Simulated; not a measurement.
Results of a calculation; reference values are marked as such.
Excited configurations of Ac IV: one electron is placed in a higher orbital outside [Hg] 6p5. The ground configuration is [Rn]. Code: a radial shooting solver on a logarithmic mesh with Libxc functionals. Model: scalar-relativistic Kohn-Sham, r2SCAN, spin-polarised, spherical densities, finite nucleus; open shells are filled with parallel spins first (spin-orbit coupling, left out, can overturn this in heavy ions); meta-GGA in the generalised Kohn-Sham scheme; Fermi nuclear charge, rms radius 5.6697 fm. Excitation = E - E(ground); binding = E(ion) - E, where the ion is the core of charge +4; n* = 4/sqrt(2 binding) in atomic units, and the quantum defect is n - n*.

| outer orbital | excitation (eV) | binding (eV) | quantum defect | eigenvalue (eV) | <r> (bohr) |
|---|---|---|---|---|---|
| 5f | 20.817 | 26.158 | 2.115 | -20.213 | 1.722 |
| 6d | 20.826 | 26.149 | 3.115 | -22.357 | 2.636 |
| 6f | 34.457 | 12.518 | 1.830 | -10.755 | 5.066 |
| 7s | 22.021 | 24.954 | 4.046 | -22.541 | 3.408 |
| 7p | 27.551 | 19.424 | 3.652 | -17.467 | 4.156 |
| 7d | 33.360 | 13.616 | 3.001 | -12.041 | 5.496 |
| 7f | 38.786 | 8.189 | 1.844 | -7.212 | 8.586 |

The Delta-SCF ionisation energy is 46.975 eV (NIST Atomic Spectra Database: 45 eV, semi-empirical). Self-interaction in the functional shifts the binding energies and quantum defects, so they are the method's values and not measured ones. Open shells are spherical and high-spin; term and fine-structure splittings are not resolved. Spin-orbit splitting is averaged out at the scalar-relativistic level.

Run times: 9 timed runs behind this took 0.27 to 0.42 s of wall time each (median 0.28 s), on one thread (processor not recorded).
